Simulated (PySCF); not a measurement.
Someone meant to run HF/STO-3G in PySCF on H3Si, charge +1, singlet, geometry from GFN2-xTB (a state made from the parent by changing its charge).

Here is a job for PySCF.
```python
from pyscf import gto, scf

mol = gto.M(
    atom='''
Si
H  1 1.464914
H  1 1.464914 2 120.000000
H  1 1.464914 3 2.094395 2 180.000000
''',
    basis='sto-3g',
    charge=1,
    spin=0,
    verbose=4,
)

mf = scf.RHF(mol)
mf.kernel()
```

What the program printed (banner, timings and long lists left out):

```
PySCF version 2.14.0

[INPUT] verbose = 4
[INPUT] num. atoms = 4
[INPUT] num. electrons = 16
[INPUT] charge = 1
[INPUT] spin (= nelec alpha-beta = 2S) = 0
[INPUT] symmetry False subgroup None
[INPUT] Mole.unit = angstrom
[INPUT] Symbol           X                Y                Z      unit          X                Y                Z       unit  Magmom
[INPUT]  1 Si     0.000000000000   0.000000000000   0.000000000000 AA    0.000000000000   0.000000000000   0.000000000000 Bohr   0.0
[INPUT]  2 H      1.464914000000   0.000000000000   0.000000000000 AA    2.768286256041   0.000000000000   0.000000000000 Bohr   0.0
[INPUT]  3 H     -0.732457000000   0.000000000000   1.268652738359 AA   -1.384143128021   0.000000000000   2.397406222679 Bohr   0.0
[INPUT]  4 H     -0.778331817131  -0.000000000000   1.241036909136 AA   -1.470833968412  -0.000000000000   2.345219868744 Bohr   0.0

nuclear repulsion = 25.4695519635203
number of shells = 8
number of NR pGTOs = 36
number of NR cGTOs = 12
basis = sto-3g
ecp = {}

******** <class 'pyscf.scf.hf.RHF'> ********
method = RHF
initial guess = minao
damping factor = 0
level_shift factor = 0
DIIS = <class 'pyscf.scf.diis.CDIIS'>
diis_start_cycle = 1
diis_space = 8
diis_damp = 0
SCF conv_tol = 1e-09
SCF conv_tol_grad = None
SCF max_cycles = 50
direct_scf = True
direct_scf_tol = 1e-13
Set gradient conv threshold to 3.16228e-05
Initial guess from minao.
init E= -278.824561231293
  HOMO = -0.151922315471037  LUMO = 0.0562809084964552  gap/eV = 5.66550
cycle= 1 E= -278.444579780584  delta_E= 0.38  |g|= 0.203  |ddm|= 2.66
  HOMO = -0.583842536643957  LUMO = -0.166272636580693  gap/eV = 11.36266
cycle= 2 E= -278.467104763631  delta_E= -0.0225  |g|= 0.0309  |ddm|= 0.595
  HOMO = -0.582682634502343  LUMO = -0.152641762081633  gap/eV = 11.70201
cycle= 3 E= -278.467558484289  delta_E= -0.000454  |g|= 0.00437  |ddm|= 0.155
  HOMO = -0.583956807374916  LUMO = -0.154507174169823  gap/eV = 11.68592
cycle= 4 E= -278.467577579375  delta_E= -1.91e-05  |g|= 0.00154  |ddm|= 0.0361
  HOMO = -0.584070643516629  LUMO = -0.154745514972398  gap/eV = 11.68253
cycle= 5 E= -278.467581842664  delta_E= -4.26e-06  |g|= 0.000441  |ddm|= 0.0141
  HOMO = -0.584056144785796  LUMO = -0.154737184202007  gap/eV = 11.68236
cycle= 6 E= -278.467582195189  delta_E= -3.53e-07  |g|= 2.05e-05  |ddm|= 0.00406
  HOMO = -0.584054710000249  LUMO = -0.154735154408804  gap/eV = 11.68238
cycle= 7 E= -278.467582195479  delta_E= -2.9e-10  |g|= 2.73e-06  |ddm|= 0.00025
  HOMO = -0.584054734461295  LUMO = -0.15473529450809  gap/eV = 11.68238
Extra cycle  E= -278.467582195485  delta_E= -5.17e-12  |g|= 8.35e-07  |ddm|= 1.62e-05
converged SCF energy = -278.467582195485
```

Question: Find the mistake and give the fix.

Answer: The angle in row 4 of the Z-matrix is in radians. The run ends without an error, but with the wrong result: -278.46758 Eh against -287.08573 Eh for the correct input (8.62 Eh). Signs: nuclear repulsion 25.47 Eh in place of 15.80 Eh. Mend: give it in degrees.
```diff
 H  1 1.464914 2 120.000000
-H  1 1.464914 3 2.094395 2 180.000000
+H  1 1.464914 3 120.000000 2 180.000000
 ''',
```
